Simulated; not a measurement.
Results of a calculation; reference values are marked as such.
Species: Au3+. Configuration: [Xe] 4f14 5d8. Level of theory: scalar-relativistic Kohn-Sham, PBE, spin-polarised, spherical densities, finite nucleus; open shells are filled with parallel spins first (spin-orbit coupling, left out, can overturn this in heavy ions); Fermi nuclear charge, rms radius 5.4371 fm (a radial shooting solver on a logarithmic mesh with Libxc functionals).

Local quantities along the radius. ELF = 1/(1 + alpha^2) is the electron localisation function; alpha = (tau - tau_W)/tau_unif compares the Pauli kinetic energy density with that of the uniform gas (summed over spins). tau is taken from the large components.

```
   r/bohr * ELF (the largest magnitude, 0.999, reaches the edge; | marks zero)
 0.001339 |                                                      *
 0.001547 |                                                      *
 0.001801 |                                                      *
  0.00208 |                                                      *
 0.002421 |                                                      *
 0.002796 |                                                      *
 0.003255 |                                                      *
 0.003759 |                                                      *
 0.004377 |                                                      *
 0.005095 |                                                      *
 0.005884 |                                                      *
  0.00685 |                                                     *
 0.007911 |                                                     *
  0.00921 |                                                    *
  0.01064 |                                                  *
  0.01238 |                                               *
   0.0143 |                                         *
  0.01665 |                                *
  0.01923 |                       *
  0.02238 |                  *
  0.02585 |                  *
  0.03009 |                      *
  0.03503 |                             *
  0.04046 |                                   *
   0.0471 |                                       *
  0.05439 |                                       *
  0.06332 |                                   *
  0.07313 |                           *
  0.08514 |                   *
  0.09832 |                   *
   0.1145 |                         *
   0.1322 |                                  *
   0.1539 |                                      *
   0.1792 |                                    *
   0.2069 |                          *
   0.2409 |               *
   0.2782 |                 *
   0.3238 |                            *
    0.374 |                                     *
   0.4354 |                                      *
   0.5028 |                                  *
   0.5854 |                        *
    0.676 |                 *
    0.787 |                   *
   0.9089 |                           *
    1.058 |                                   *
    1.232 |                                   *
    1.423 |                               *
    1.656 |                        *
    1.913 |               *
    2.227 |        *
    2.572 |   *
    2.994 |*
    3.457 *
    4.025 *
    4.648 *
    5.411 *
```

On this mesh the ELF has minima near r = 0.026, 0.098, 0.24, 0.68 bohr, which separate the shells, and maxima near 0.054 (0.73), 0.15 (0.72), 0.44 (0.71), 1.2 (0.66).

The run behind this took 0.3 s on one thread (processor not recorded).
